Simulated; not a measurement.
`[F][Zn][Cl]` + `O[SiH3]` → `[SiH3][O][Zn][Cl]` + H–F at 700 K and 1 bar (ligand exchange at a Zn–F bond).

Calculated with an electronic-structure code (gas phase, PBE0-D4/def2-TZVP geometries, no zero-point term in ΔE). CBS: MP2 limit from def2 TZ/QZ plus the TZ coupled-cluster correction, frozen cores. This one scheme is used for every species. Scalar relativity is left out up to krypton. Each species was taken in one conformer, which may not be the lowest.

```tsv
species	CCSD(T)/CBS energy (Eh)	H − E (kJ/mol)	S (J/(mol·K))
`[F][Zn][Cl]`	-2338.03728	45.0	320.3
`O[SiH3]`	-366.69042	144.6	321.7
`[SiH3][O][Zn][Cl]`	-2604.33020	144.1	455.4
H–F	-100.39570	45.2	198.5
```

H − E and S are ideal-gas, rigid-rotor, harmonic terms from PBE0-D4/def2-TZVP, for one conformer and one mirror image of each species. 1 Eh = 2625.50 kJ/mol, R = 8.31446 J/(mol·K).

Task: By hand: ΔE, ΔH, ΔS and ΔG.

Result: ΔE = (-2604.33020) + (-100.39570) − (-2338.03728) − (-366.69042) = 0.00180 Eh = 4.7 kJ/mol. Δ(H − E) = 144.1 + 45.2 − 45.0 − 144.6 = -0.3, so ΔH = 4.4 kJ/mol. ΔS = 455.4 + 198.5 − 320.3 − 321.7 = 11.9 J/(mol·K). ΔG = 4.4 − 700 × (11.9)/1000 = -3.9 kJ/mol.

Task: By hand: the equilibrium constant, and the temperature at which ΔG would vanish if ΔH and ΔS stayed fixed.

Result: log₁₀ K = −ΔG/(RT ln 10) = 0.3. ΔG = 0 at ΔH/ΔS = 370 K, though so small a ΔH makes that figure unsure.

TΔS isn't small against ΔH here. The sign of ΔG lies within the doubt. A doubt of 5 kJ/mol in ΔE shifts log₁₀ K by 0.4 here. Other conformers and mirror images would add mixing entropy, several J/(mol·K) or more a flexible species. Modes under 60 cm⁻¹, often nearly free rotors, make the harmonic entropy too high. These are equilibria of isolated gas molecules and say nothing of rates. Largest T1 diagnostic: 0.016 (customary marks: 0.02 for closed shells, 0.045 for open ones).

Wall-clock times of runs on species here (2 to 7 atoms): PBE0-D4/def2-TZVP relaxation (4 runs), 0.76 to 40 s each; PBE0-D4/def2-TZVP vibrational analysis (4 runs), 1.2 to 87 s each. They ran on 2 to 4 threads of Arm Neoverse V1 (where recorded). Some hosts were shared, and the program was a development build.
